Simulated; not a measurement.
The numbers below are computed, except where a source is named.
Species: neutral meitnerium. Configuration: [Rn] 5f14 6d6 7s2 7d1 (a chosen configuration; the ground configuration is not known). Code: a radial shooting solver on a logarithmic mesh with Libxc functionals. Model: Dirac Kohn-Sham, BLYP, spin-unpolarised, spherical densities, finite nucleus; open shells fill j = l - 1/2 first; Fermi nuclear charge, rms radius 6.02 fm (estimated from 0.836 A^(1/3) + 0.57 fm).

X-ray form factor f0, the Fourier transform of the density (f0(0) = 109):

sin(theta)/lambda (1/angstrom)  f0 (electrons)
0.05                                   106.800
0.1                                    103.254
0.15                                    98.564
0.2                                     93.411
0.25                                    88.301
0.3                                     83.437
0.4                                     74.630
0.5                                     67.033
0.6                                     60.564
0.8                                     50.495
1                                       43.260
1.25                                    36.705
1.5                                     31.693
2                                       23.866

Run time: the run behind this took 0.29 s of wall time on one thread (processor not recorded).
